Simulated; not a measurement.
Starting geometry of a relaxation: C6H6Si, drawn as C#CCC1=[SiH]C1=C.

```xyz
13

Si     1.8591    -0.7750     0.3172
C      0.4026    -0.3712    -0.3799
C     -0.8843    -0.8192    -0.9753
C     -1.9250    -0.8324     0.0543
C      1.3059     0.8093     0.0854
C      1.4987     2.1123     0.2127
C     -2.7822    -0.8433     0.9020
H      2.8472    -1.7567     0.7880
H     -0.7645    -1.8400    -1.3935
H     -1.1769    -0.1212    -1.7864
H      0.7454     2.8060    -0.1348
H      2.4084     2.4841     0.6641
H     -3.5345    -0.8528     1.6463
```
Charge 0, spin multiplicity 1.

Method: PBE0/def2-TZVP, restricted.

After 62 energy evaluations the energy has fallen by 29.4 kcal/mol and the ring opens to a singlet silylene (two-coordinate Si) bound to an allene unit, SMILES [H][Si]C(=C=C)CC#C. Against the intended bonding: No longer counted as bonds: Si1–C5 (1.69 → 2.66 Å). The end point (Cs): minimum.

Final geometry:
```xyz
13

Si     2.6260    -0.8999    -0.4254
C      0.8565    -0.3364    -0.1571
C     -0.3863    -1.1500    -0.4839
C     -1.6507    -0.5012    -0.1866
C      0.8097     0.8714     0.3582
C      0.8332     2.0652     0.8661
C     -2.6883     0.0472     0.0643
H      2.2184    -2.2653    -1.0015
H     -0.3289    -2.1011     0.0559
H     -0.3549    -1.4183    -1.5452
H      0.8516     2.2147     1.9403
H      0.8237     2.9432     0.2293
H     -3.6102     0.5304     0.2856
```

Another start of this set ends 53.0 kcal/mol lower at this level (C1=CC2=C[Si@H]2C=C1; C1). On the way the run lingered on a plateau 17.6 kcal/mol above its end. Bonds are judged by distance (1.2 times the sum of covalent radii, 1.32 for bridging hydrogen, 1.5 where pieces are held stiffly; atoms across a flat four-ring of two O, N, S or halogen bridges, and doubly bridged s-block atoms, are not joined).
